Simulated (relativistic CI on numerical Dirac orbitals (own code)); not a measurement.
**One change at a time: Db⁷⁰⁺**

Base calculation: Dirac-Coulomb-Breit CI, separate exchange-only KLI orbitals for each configuration, model QED (radiative potential, 1s self-energy scaled to tabulated hydrogen-like ionisation energies), unscaled Slater integrals.

CI space (outside the closed core [Ar] 3d10): 4s²4p⁵, 4s²4p⁴4d, 4s4p⁶, 4s²4p⁴4f, 4s4p⁵4d, 4s4p⁵4f, 4s²4p³4d4f, 4s4p⁴4d², 4p⁶4d, 4p⁶4f, 4s4p⁴4f², 4s²4p⁴5s, 4p⁵4d4f, 4s²4p³4f5s, 4s²4p⁴5p, 4s4p⁴4d5s, 4p⁶5s, 4s²4p⁴5d, 4s4p⁵5s, 4s²4p⁴5f, 4s²4p⁴5g, 4s4p⁵5p, 4p⁵4f5s, 4s4p⁵5d, 4s²4p⁴6s, 4s4p⁵5f, 4s²4p⁴6p, 4s²4p³4d², 4s²4p²4d³, 4s²4p²4d²4f, 4s4p³4d³, 4s4p³4d²4f, 4s²4p²4d²5s, 4p⁵4d², 4p⁴4d³, 4p⁴4d²4f, 4p⁴4d²5s, 4p⁵4d5s, 4p⁴4d4f5s, 4p⁴4d5s², 4s²4p³5s², 4s²4p²4d5s², 4s²4p²4f5s², 4s4p³4d5s², 4s4p³4f5s². Double excitations out of closed p, d and f shells are left out; levels of such configurations are missing from the list, as are those of other unlisted configurations, and high levels can miss mixing partners. These lack a partner that the ground configuration has and come out too high: 4s²4p⁴5p, 4s²4p⁴5d, 4s4p⁵5s, 4s²4p⁴5f, 4s²4p⁴5g.

The lowest level and the first level of each name with at least 55 % of one term (blank where a level has no safe partner in the second run):

```tsv
Level	Base (eV)	Shift (eV)
4s²4p⁵ ²P°3/2	0.000	0.000
4s²4p⁴4d ⁴F9/2	388.954	+1.125
4s²4p⁴4d ²P1/2	396.732	+1.138
4s²4p⁴4d ²D5/2	410.751	+1.127
4s²4p⁵ ²P°1/2	637.735	+0.062
4s²4p⁴4f ⁴G°11/2	745.064	+1.303
4s²4p⁴4f ²F°7/2	754.668	+1.347
4s4p⁶ ²S1/2	843.025	+4.441
4s²4p⁴4d ⁴D1/2	895.191	+1.465
4s²4p⁴4d ²G7/2	909.621	+1.438
```

At this charge energies of transitions that change n are usually good to better than 1 %, and those within a shell (Δn = 0) to a few per cent.

**Question.** One thing was changed in a second run, which moved the levels as shown. Which?
A. QED terms removed
B. non-relativistic limit
C. Breit term removed
D. configuration mixing switched off

**Answer.** A. QED terms removed. QED shifts follow the density of s (and p1/2) electrons at the nucleus, so configurations move by their count of such electrons; where none moves, the smaller shifts of p3/2 electrons and of j = l + 1/2 against j = l − 1/2 set the pattern.

LS names give the leading component of a level, which can be under half, so a name can repeat, a term be missing and a line seem to break the LS rules.

Of two timed runs behind this, the shorter needed 27 s of wall time and the longer 29 s, on one thread of Arm Neoverse N1. The hosts were shared with other jobs.
